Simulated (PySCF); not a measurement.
## Telling isomers of C5H8N2O apart by NMR

- PBE0/pcSseg-1 with gauge-including orbitals
- structure optimised with GFN2-xTB
- code: PySCF
- one computed conformer, averaged over atoms made equivalent by symmetry, fast rotation or ring inversion, gas phase, non-relativistic Hamiltonian

References, each an isolated molecule treated in the same way: 1H (σref 31.72) and 13C (σref 186.93) vs TMS. Where no couplings were computed, multiplicities follow the n + 1 count of equivalent neighbours, and m marks all less simple cases (inequivalent or close neighbours, rings, F or P nearby). Acid and N–H amide carbonyl carbons lie up to 10 ppm further downfield in solution (hydrogen bonding). Shifts are as computed. Against solution values, carbons near 30 ppm lie about +3 ppm off and those near 130 ppm about +5 ppm. Of 1313 compounds with measured shifts, 239 miss one by over three times the rms of a fit or turn the order of signals round; such compounds aren't used in these exercises. Groups on amide-type nitrogens are kept apart (slow C–N rotation). OH and NH positions are gas-phase values without hydrogen bonding to other molecules.

(1) Tabulate the signals of `COc1cncn1C`, `C=C/N=C/CC(N)=O` and their relative energies.

(2) What is the quickest way to tell COc1cncn1C from C=C/N=C/CC(N)=O?

## Answers

(1) 
| SMILES | carbon types | δC | δH | E rel. (kcal/mol) |
| --- | --- | --- | --- | --- |
| COc1cncn1C | 1×C 2×CH 2×CH3 | 154.8, 133.0, 108.2, 58.1, 30.1 | 6.87 (m, 1H), 6.33 (m, 1H), 3.98 (s, 3H), 3.51 (s, 3H) | 2.3 |
| C=C/N=C/CC(N)=O | 1×C 2×CH 2×CH2 | 169.4, 167.8, 152.6, 125.0, 45.7 | 8.70 (br, 1H), 8.15 (t, 1H), 7.08 (m, 1H), 5.93 (m, 1H), 5.48 (m, 1H), 4.41 (br, 1H), 3.24 (d, 2H) | 0.0 |

Energies are electronic energies at PBE0/pcSseg-1 on these geometries, without zero-point or thermal terms, each for the one conformer computed, which needn't be the lowest.

(2) Both give the same number of carbon signals, but DEPT or the intensities differ. The first has a methyl carbon bonded to O (CH3) at 58.1 ppm, the second a terminal =CH2 carbon at 125.0 ppm. Their most deshielded carbons lie at 154.8 and 169.4 ppm. In the proton spectra the most deshielded non-exchanging signals are 6.87 (m, 1H) and 8.15 (t, 1H).

Time and hardware: of two timed runs behind this (PBE0/pcSseg-1 NMR shielding; inputs of 16 atoms), the shorter took 23 s of wall time and the longer 34 s, on one thread of AMD EPYC 7R43 or Arm Neoverse V1. The hosts were shared with other jobs.
